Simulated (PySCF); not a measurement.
C2H9BFN, neutral, multiplicity 1. Atoms are numbered in the order given.

```xyz
14

B     -0.5463    -0.6235    -0.9041
H      0.4238    -1.3282    -1.2198
H     -1.5733    -1.2395    -0.5859
F     -0.7811     0.4611    -1.7659
C      1.1028     0.9664     0.3210
N     -0.0675     0.0865     0.5288
C      0.1436    -0.9189     1.5879
H      1.3607     1.5275     1.2422
H      1.9579     0.3348     0.0142
H      0.8650     1.6586    -0.5063
H     -0.8700     0.6790     0.7932
H      0.4301    -0.4434     2.5475
H      0.9466    -1.6056     1.2604
H     -0.7850    -1.5051     1.7130
```

Geometry optimised at PBE-D3(BJ)/def2-SVP. The structure was generated by enumeration; whether it is a known compound was not checked.

Method: PySCF with TDDFT-PBE/def2-SVPD.

Vertical excitations. Gas-phase values at a fixed geometry.

Task: List the lowest excited states. (Estimate from the structure and the level; the computed values follow.)

Result: 
| state | energy (eV) | λ (nm) | f | main pairs |
|---|---|---|---|---|
| S1 | 5.41 | 229 | 0.007 | HOMO→LUMO 100 % |
| S2 | 6.34 | 196 | 0.002 | HOMO→LUMO+1 100 % |
| S3 | 6.53 | 190 | 0.003 | HOMO→LUMO+2 95 % |
| S4 | 6.62 | 187 | 0.003 | HOMO−1→LUMO 94 % |
| S5 | 6.96 | 178 | 0.024 | HOMO→LUMO+3 99 % |
| S6 | 7.18 | 173 | 0.012 | HOMO→LUMO+4 99 % |
| S7 | 7.53 | 165 | 0.029 | HOMO−1→LUMO+1 99 % |
| S8 | 7.68 | 161 | 0.002 | HOMO−1→LUMO+2 59 %, HOMO→LUMO+5 40 % |
| S9 | 7.70 | 161 | 0.007 | HOMO→LUMO+5 59 %, HOMO−1→LUMO+2 40 % |
| S10 | 7.90 | 157 | 0.034 | HOMO→LUMO+6 98 % |
| T1 | 5.35 | 232 | 0 | HOMO→LUMO 100 % |
| T2 | 6.30 | 197 | 0 | HOMO→LUMO+1 100 % |
| T3 | 6.45 | 192 | 0 | HOMO−1→LUMO 99 % |
| T4 | 6.48 | 191 | 0 | HOMO→LUMO+2 100 % |
Triplets are in the Tamm–Dancoff approximation, which puts them higher than full response would, so one can lie above its singlet here.
